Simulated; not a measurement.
All-electron atom: the americium ion Am69+ in [Ar] 3d8.

Calculated with a radial shooting solver on a logarithmic mesh with Libxc functionals: non-relativistic Kohn-Sham, TPSS, spin-polarised, spherical densities, point nucleus; open shells are filled with parallel spins first (spin-orbit coupling, left out, can overturn this in heavy ions); meta-GGA in the generalised Kohn-Sham scheme; relativity is left out, which matters for an element this heavy.

Energy parts (eV):
| part | energy |
|---|---|
| total | -627904.92 |
| kinetic | 627864.83 |
| electron-nucleus | -1332741.04 |
| Hartree | 84459.28 |
| exchange-correlation | -7487.99 |

Orbitals (lengths in bohr, moments of r in powers of bohr):
orbital,occ.,eigenvalue (eV),<r>
1s up,1,-112212.5,0.01591
1s down,1,-112212.6,0.01591
2s up,1,-23411.84,0.06624
2s down,1,-23399.16,0.06622
2p up,3,-22847.47,0.05584
2p down,3,-22838.37,0.05582
3s up,1,-9053.987,0.1594
3s down,1,-9042.686,0.1595
3p up,3,-8798.218,0.1505
3p down,3,-8785.364,0.1507
3d up,5,-8347.640,0.1297
3d down,3,-8330.148,0.1298
4s up,0,-4758.244,0.2989
4s down,0,-4754.412,0.2991
4p up,0,-4642.913,0.2925
4p down,0,-4638.632,0.2927

The highest occupied level is 3d down at -8330.1 eV. The spin density at the nucleus is -11.98 e/bohr^3 (1s -0.17, 2s -31.60, 3s 19.78). Spin moment in Bohr magnetons: 2. The electron density at the nucleus is 6.165e+05 e/bohr^3. For comparison, the ionisation energy in NIST's Atomic Spectra Database is 8390 eV (theoretical). In exact Kohn-Sham theory the highest level is minus the ionisation energy; the functional's error, spin-orbit coupling or QED terms that a run lacks, the filling of open shells and the uncertainty of a tabulated value can all part the two. Virial ratio -V/T = 2.00006. Summed over all electrons, <r^2> = 0.4034 bohr^2, which gives a Langevin (diamagnetic) susceptibility term of -0.319 x 10^-6 cm^3/mol.

Time and hardware: the run behind this needed 0.1 s of wall time on one thread (processor not recorded).
